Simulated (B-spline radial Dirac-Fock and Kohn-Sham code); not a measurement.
**Compton profile of Hs⁸⁵⁺**

System: Hs⁸⁵⁺ in the configuration [Ar] 3d5 (predicted ground configuration).

Calculated with a radial atomic solver, using the impulse approximation on configuration-average Dirac-Fock orbitals. pz is in atomic units of momentum; subshell profiles are per electron, for a selection of subshells; open shells are spread over both j values by their weights.

| pz | J total | J 1s1/2 | J 2p3/2 | J 3d5/2 |
| --- | --- | --- | --- | --- |
| 0 | 0.4680 | 0.00560 | 0.0125 | 0.0193 |
| 1.1 | 0.4670 | 0.00560 | 0.0125 | 0.0193 |
| 1.6 | 0.4658 | 0.00560 | 0.0125 | 0.0193 |
| 2.2 | 0.4638 | 0.00559 | 0.0125 | 0.0193 |
| 3.1 | 0.4596 | 0.00559 | 0.0125 | 0.0193 |
| 4.4 | 0.4509 | 0.00558 | 0.0125 | 0.0193 |
| 6.1 | 0.4348 | 0.00556 | 0.0125 | 0.0193 |
| 8.6 | 0.4020 | 0.00553 | 0.0124 | 0.0191 |
| 12 | 0.3447 | 0.00546 | 0.0122 | 0.0184 |
| 17 | 0.2552 | 0.00533 | 0.0116 | 0.0156 |
| 24 | 0.1608 | 0.00509 | 0.00996 | 0.00975 |
| 34 | 0.08981 | 0.00465 | 0.00690 | 0.00359 |
| 48 | 0.04430 | 0.00393 | 0.00339 | 0.000727 |
| 68 | 0.01897 | 0.00293 | 0.00107 | 8.38e-05 |

J(0) = 0.4680. The 3p3/2 subshell gives the largest part, 25 %.

Mean momentum ⟨p⟩ by subshell (a.u.): 1s1/2 159, 2s1/2 56.5, 2p1/2 72.0, 2p3/2 50.5, 3s1/2 28.0, 3p1/2 33.0, 3p3/2 26.8, 3d3/2 31.8, 3d5/2 30.3.
